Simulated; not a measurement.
Reactions of CH₇BFNOSi (`CBO[SiH](N)F`).

Gas-phase electronic energies from the program, PBE0-D4/def2-TZVP geometries. CCSD(T)/CBS is the MP2 limit (def2-TZVPP, def2-QZVPP) plus CCSD(T) − MP2 in def2-TZVPP, frozen cores. This one scheme is used for every species. DFT in def2-TZVPP. For Se outer-core shells are correlated without core-valence functions, which leaves a few kJ/mol of doubt a bond. Scalar relativity is left out up to krypton. Each species was taken in one conformer, which may not be the lowest.

```csv
reaction,CCSD(T)/CBS(def2) (eV)
`CBO[SiH](N)F` + HCl → `N[SiH](F)Cl` + `CBO`,?
`CBO[SiH](N)F` + `O[SiH2]F` → `CBO[SiH2]F` + `N[SiH](O)F`,?
`CBO[SiH](N)F` + `N[SiH](N)F` → `N[Si@H](F)N[Si@H](N)F` + `CBO`,?
`CBO[SiH](N)F` + `C=C[SiH3]` → `CB/C=C/[SiH3]` + `N[SiH](O)F`,1.23
`CBO[SiH](N)F` + `N[SiH](S)Cl` → `N[Si@H](F)S[Si@@H](N)Cl` + `CBO`,0.43
`CBO[SiH](N)F` + `C[SiH2]N` → `CBN[SiH2]C` + `N[SiH](O)F`,0.00
`CBO[SiH](N)F` + `OC=[Se]` → `CBOC=[Se]` + `N[SiH](O)F`,0.11
`CBO[SiH](N)F` + `N[SiH2]N` → `N[SiH2]N[SiH](N)F` + `CBO`,0.26
`CBO[SiH](N)F` + `CBO` → `CBCBO` + `N[SiH](O)F`,1.28
`CBO[SiH](N)F` + `N[SiH](N)O` → `N[Si@H](O)N[Si@@H](N)F` + `CBO`,0.22
```

(1) Fill in the missing values. (An estimate is asked.)

Largest T1 diagnostic: 0.017, for `CBOC=[Se]`.

## Answers

(1) The program gave: `CBO[SiH](N)F` + HCl → `N[SiH](F)Cl` + `CBO`: +0.03 eV; `CBO[SiH](N)F` + `O[SiH2]F` → `CBO[SiH2]F` + `N[SiH](O)F`: 0.00 eV; `CBO[SiH](N)F` + `N[SiH](N)F` → `N[Si@H](F)N[Si@H](N)F` + `CBO`: +0.29 eV.

Wall-clock times of runs on species here (2 to 15 atoms): PBE0-D4/def2-TZVPP single point (22 runs), 0.2 to 12 s each on 2 to 4 threads, plus one NVIDIA H100 GPU for 5 of the runs; PBE0-D4/def2-TZVP vibrational analysis (13 runs), 1.5 s to 3.6 min each on 2 to 4 threads. They ran on various AMD EPYC, Arm Neoverse and Intel Xeon processors (where recorded). Some hosts and some GPUs were shared, so the times are rough. The program was a development build.
